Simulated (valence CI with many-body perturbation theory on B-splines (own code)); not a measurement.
## Lr XXXIX: calculated level list

Computed by relativistic CI+MBPT: five valence electrons over a frozen Dirac-Fock core [Kr] 4d10 4f14, radial functions for each j: 11 s, 11 p, 10 d, 8 f, 5 g, 2 h, with the one-electron correlation potential Σ1 (screened to all orders), the two-electron term Σ2, the three-electron term Σ3, Breit, model QED; selected single and double excitations, second order for the rest, scaled by the run's own slope (own B-spline code, finite nucleus).

No measured spectrum was set against this ion. As an estimate, large intervals hold to a few tenths of a per cent, small ones and those within an open d or f shell to about a per cent. Among the levels kept, up to 250 cm⁻¹ of a level comes from second order outside the variational space, and about a tenth of that is noise between levels of different J, which matters for small intervals. The list stops below the first excitations out of the core.

Levels 1 to 9 of 9, with energies above the lowest level, (5s^2 5p1/2^2 5p3/2) J=3/2. "Leading %" is the weight of the configuration and term that name the level; weights of strongly mixed levels are sums over their largest components and can fall short. In the jj column 3d3/2^4 stands for four electrons in 3d with j = 3/2. Lifetimes count E1, E2, E3, M1 and M2 decay at the calculated energies, and are blank where another channel may lead or the interval is too uncertain; long ones can be off by a factor of two.

```json
{"No.": "1", "Configuration": "5s²5p³", "Term": "²P°", "J": "3/2", "E (cm⁻¹)": "0", "Leading %": "48", "Leading jj": "5s^2 5p1/2^2 5p3/2 (100 %)", "g": "1.345", "Lifetime": ""}
{"No.": "2", "Configuration": "5s²5p²5d", "Term": "²D", "J": "3/2", "E (cm⁻¹)": "1126900", "Leading %": "42", "Leading jj": "5s^2 5p1/2^2 5d3/2 (99 %)", "g": "0.789", "Lifetime": "26.4 ps"}
{"No.": "3", "Configuration": "5s²5p³", "Term": "⁴S°", "J": "3/2", "E (cm⁻¹)": "1173700", "Leading %": "55", "Leading jj": "5s^2 5p1/2 5p3/2^2 (99 %)", "g": "1.463", "Lifetime": "34.4 ns"}
{"No.": "4", "Configuration": "5s²5p³", "Term": "²D°", "J": "5/2", "E (cm⁻¹)": "1205500", "Leading %": "99", "Leading jj": "5s^2 5p1/2 5p3/2^2 (99 %)", "g": "1.196", "Lifetime": "86.8 ns"}
{"No.": "5", "Configuration": "5s²5p³", "Term": "²P°", "J": "1/2", "E (cm⁻¹)": "1247900", "Leading %": "99", "Leading jj": "5s^2 5p1/2 5p3/2^2 (99 %)", "g": "0.660", "Lifetime": "47.6 ns"}
{"No.": "6", "Configuration": "5s²5p²5d", "Term": "²D", "J": "5/2", "E (cm⁻¹)": "1381500", "Leading %": "34", "Leading jj": "5s^2 5p1/2^2 5d5/2 (98 %)", "g": "1.203", "Lifetime": "2.15 ps"}
{"No.": "7", "Configuration": "5s5p⁴", "Term": "⁴P", "J": "5/2", "E (cm⁻¹)": "1912300", "Leading %": "68", "Leading jj": "5s 5p1/2^2 5p3/2^2 (97 %)", "g": "1.470", "Lifetime": "2.81 ps"}
{"No.": "8", "Configuration": "5s5p⁴", "Term": "²S", "J": "1/2", "E (cm⁻¹)": "2003500", "Leading %": "62", "Leading jj": "5s 5p1/2^2 5p3/2^2 (96 %)", "g": "2.049", "Lifetime": "1.31 ps"}
{"No.": "9", "Configuration": "5s5p⁴", "Term": "²P", "J": "3/2", "E (cm⁻¹)": "2011100", "Leading %": "47", "Leading jj": "5s 5p1/2^2 5p3/2^2 (94 %)", "g": "1.185", "Lifetime": "644 fs"}
```

The ionisation energy to 5s²5p² ³P0 of the next ion comes out as 1398 eV (NIST: 1410 ± 70 eV (theoretical)). All 9 levels together are meant to be complete up to 2250500 cm⁻¹.

Run time: the run behind this needed 1.9 min (wall time) on one thread of Arm Neoverse V2. The host was shared with other jobs.
